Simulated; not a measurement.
Lr, 103 electrons, occupied as [Rn] 5f14 6d1 7s1 7p1 (not the ground configuration). Method: scalar-relativistic Kohn-Sham, r2SCAN, spin-unpolarised, spherical densities, finite nucleus; meta-GGA in the generalised Kohn-Sham scheme; Fermi nuclear charge, rms radius 5.95 fm (estimated from 0.836 A^(1/3) + 0.57 fm); computed with a radial shooting solver on a logarithmic mesh with Libxc functionals.

Unscreened Slater integrals over Kohn-Sham orbitals (eV).

integral     value
F0(7p,7p)   4.6483
F2(7p,7p)   2.4939
F0(7p,6d)   5.5365
F2(7p,6d)   2.1210
G1(7p,6d)   1.8311
G3(7p,6d)   1.2070
F0(7p,7s)   5.4214
G1(7p,7s)   2.7575
F0(7p,5f)   6.0783
F2(7p,5f)  0.65169
G2(7p,5f)  0.14938
G4(7p,5f)  0.13093
F0(6d,6d)   8.2601
F2(6d,6d)   4.0116
F4(6d,6d)   2.5568
F0(6d,7s)   7.4892
G2(6d,7s)   3.1454
F0(6d,5f)   11.034
F2(6d,5f)   2.7593
F4(6d,5f)   1.3262
G1(6d,5f)   1.3033
G3(6d,5f)  0.98353
G5(6d,5f)  0.74178
F0(7s,7s)   7.0540
F0(7s,5f)   9.0835
G3(7s,5f)  0.39041
F0(5f,5f)   25.141
F2(5f,5f)   12.425
F4(5f,5f)   8.1173
F6(5f,5f)   5.9655

Derived for the open shells (J is the average intra-shell exchange parameter used in DFT+U). 6d: Racah B = F2/49 - 5 F4/441 = 0.05288 eV, C = 35 F4/441 = 0.2029 eV, C/B = 3.84, F4/F2 = 0.637, J = (F2 + F4)/14 = 0.4692 eV. 7p: J = F2/5 = 0.4988 eV.

Time and hardware: the run behind this needed 0.18 s of wall time on one thread (processor not recorded).
